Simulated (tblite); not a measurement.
Species: C₃H₈OSi.
Numbering: `[CH2:1]=[C:2]([CH3:3])[O:4][SiH3:5]` (hydrogens: H6, H7 on C1; H8, H9, H10 on C3; H11, H12, H13 on Si5)

Computed with GFN2-xTB (tblite), gas phase: L-BFGS steps from a force-field or distance-geometry start until the largest atomic force falls under 0.01 eV/Å.

Geometry at step 58:
```
atom  x, y, z in Å
C1     -0.6891    1.1892    0.8131
C2     -0.5776    0.1753   -0.0313
C3     -1.7054   -0.7376   -0.4121
O4      0.5817   -0.1458   -0.6602
Si5     2.1378   -0.1707   -0.2031
H6     -1.6343    1.4485    1.2511
H7      0.1552    1.8086    1.0522
H8     -1.5133   -1.7318   -0.0168
H9     -1.7686   -0.8142   -1.4922
H10    -2.6513   -0.3877   -0.0249
H11     2.6183    1.1113    0.3187
H12     2.7581   -0.5645   -1.4598
H13     2.2841   -1.1800    0.8475
```

Q: Give the atomic forces at this geometry.

A: 
```csv
atom,Fx (eV/Å),Fy (eV/Å),Fz (eV/Å)
C1,-0.019,0.015,-0.092
C2,-0.030,0.014,-0.031
C3,0.093,0.001,0.008
O4,-0.039,0.021,0.046
Si5,-0.011,-0.078,0.035
H6,0.018,-0.041,0.033
H7,0.011,0.012,0.037
H8,0.045,-0.099,0.008
H9,0.022,-0.014,-0.132
H10,-0.113,0.123,0.093
H11,0.003,-0.007,-0.061
H12,-0.032,0.053,0.016
H13,0.051,-0.001,0.040
```

The largest, 0.19 eV/Å, acts on H10; the rms over all components is 0.054 eV/Å. The forces sum to zero within rounding, as they must for an isolated molecule in no field.

Q: Give the force on H10 in Eh/bohr and in nN.

A: 0.191 eV/Å ÷ 51.422 = 0.00372 Eh/bohr, and 0.191 eV/Å × 1.602 = 0.31 nN.

Q: How far is this geometry from the end of the optimisation?

A: 0.042 eV above it, and 0.456 Å rms away after alignment. The bonds farthest from their final lengths, with half the difference of the two atoms' forces along the bond (positive lengthens):

```tsv
bond	now (Å)	final (Å)	force along bond (eV/Å)
C2–O4	1.357	1.353	-0.02
C3–H10	1.080	1.085	+0.13
C3–H9	1.085	1.089	+0.07
C3–H8	1.087	1.089	+0.04
O4–Si5	1.622	1.624	+0.01
```

The angle farthest from its final value is O4–Si5–H13, 108.0° against 111.1°.

What follows is the cost of the whole relaxation. On Intel Xeon at 2.50 GHz, one thread, no GPU, on a shared host, this took 2.5 s wall, 1.8 s CPU.
